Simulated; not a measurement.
Consider the redistribution: `[NH2][Ta]([NH2])(=[O])[Cl]` + `[CH3][Nb](=[NH])([NH2])[F]` → `[NH2][Ta]([NH2])([NH2])=[O]` + `[CH3][Nb](=[NH])([F])[Cl]`.

Calculated with an electronic-structure code (gas phase, PBE0-D4/def2-TZVP geometries, no zero-point term in ΔE). CCSD(T)/CBS adds triple-zeta CCSD(T) − MP2 to the extrapolated MP2 energy (def2 sets, frozen cores). DFT in def2-TZVPP. Elements past krypton have def2 core potentials. For Nb, Ta outer-core shells are correlated without core-valence functions, which leaves a few kJ/mol of doubt a bond. Each species was taken in one conformer, which may not be the lowest.

| species | revPBE energy (Eh) |
| --- | --- |
| `[NH2][Ta]([NH2])(=[O])[Cl]` | -704.61750 |
| `[CH3][Nb](=[NH])([NH2])[F]` | -308.27745 |
| `[NH2][Ta]([NH2])([NH2])=[O]` | -300.41291 |
| `[CH3][Nb](=[NH])([F])[Cl]` | -712.47540 |

Work out ΔE.

ΔE = (-300.41291) + (-712.47540) − (-704.61750) − (-308.27745) = 0.00664 Eh = +0.18 eV. CCSD(T)/CBS gives +0.18 eV.

Largest T1 diagnostic among the species: 0.020, so the coupled-cluster value is less sure than usual.

In def2-TZVPP, CCSD(T) changes the Hartree–Fock value by +0.04 eV (the triples alone add +0.01 eV) and MP2 changes it by +0.04 eV. At CCSD(T), def2-SVP lies +0.06 eV from the extrapolated value and def2-TZVPP +0.01 eV.

Wall times of runs on species here (9 to 11 atoms): PBE0-D4/def2-TZVPP single point (4 runs), 3.4 to 5.5 s each; CCSD(T)/def2-SVP single point (4 runs), 10 to 19 s each; PBE0-D4/def2-TZVP vibrational analysis (4 runs), 2.5 to 3.8 min each; CCSD(T)/def2-TZVPP single point (4 runs), 3 to 8.3 min each. They ran on 4 threads of Arm Neoverse V1 (where recorded). Some hosts were shared, and the program was a development build.
